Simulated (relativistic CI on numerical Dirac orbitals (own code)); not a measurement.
Calculated at this level of theory: Dirac-Coulomb-Breit CI, KLI orbitals optimised for each configuration, model QED, unscaled Slater integrals (own radial code, finite nucleus).

The strongest absorption lines from the ground level of an ion, among the configurations computed and to levels below about 1090 eV (vacuum wavelength in Å, gf): 11.665 (4.3e-05), 11.666 (0.00019), 11.671 (9.8e-05), 11.720 (4e-05), 11.724 (3.1e-05), 11.828 (5.5e-05), 22.348 (2.3), 22.507 (0.00095).

Which ion is it?
A. Mc LIX
B. Db XLVII
C. Mc LVII
D. Ds LII

C. Mc LVII has 59 electrons and the ground level 4s2 4p6 4d10 4f13 2F°_7/2; the strongest line goes to 4s2 4p6 4d9 4f14 2D_5/2. The pattern of lines fixes the number of electrons, and along that sequence the line energies rise steadily with the charge (about as its square where n changes within one kind of shell, about linearly where n is kept but much faster in heavy ions where fine structure, which grows about as Z⁴, sets the gap, and irregularly where shells cross), which fixes Z. Configurations outside the model, such as inner-shell arrays, can give stronger lines. At this charge energies of transitions that change n are usually good to better than 1 %, and those within a shell (Δn = 0) to a few per cent.

LS names give the leading component of a level, which can be under half, so a name can repeat, a term be missing and a line seem to break the LS rules.

Cost: the calculation behind this needed 2.1 s of wall time on one thread (processor not recorded).
